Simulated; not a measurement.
Exchange energies: the exact (Fock) value of the Kohn-Sham orbitals and density-functional approximations, in hartree. Species: Po4+ [Hg]; Ar [Ar]; Bi [Hg] 6p3; S+ [Ne] 3s2 3p3. Calculated with a radial shooting solver on a logarithmic mesh with Libxc functionals: non-relativistic Kohn-Sham, exchange-only B88, spin-polarised, spherical densities, point nucleus. Every spin shell is full or empty, so the densities are truly spherical. Functionals are evaluated on that one density, not self-consistently.

| functional | Po4+ | Ar | Bi | S+ |
|---|---|---|---|---|
| exact | -372.014 | -30.1252 | -366.084 | -24.7478 |
| LDA | -358.08 | -27.836 | -352.34 | -22.777 |
| PBEsol | -365.38 | -29.112 | -359.54 | -23.883 |
| revPBE | -370.99 | -30.076 | -365.07 | -24.718 |
| WC | -369.67 | -29.673 | -363.78 | -24.353 |
| B86b | -371.93 | -30.148 | -366.01 | -24.769 |
| G96 | -373.68 | -30.153 | -367.72 | -24.766 |
| APBE | -372.82 | -30.296 | -366.89 | -24.896 |
| TPSS | -370.32 | -30.181 | -364.43 | -24.801 |
| r2SCAN | -371.27 | -30.137 | -365.37 | -24.753 |
| MS2 | -369.47 | -30.138 | -363.59 | -24.774 |
| Tao-Mo | -368.85 | -30.068 | -362.98 | -24.716 |

Time and hardware: 4 timed runs behind this took 0.13 to 0.37 s of wall time each, on one thread (processor not recorded).
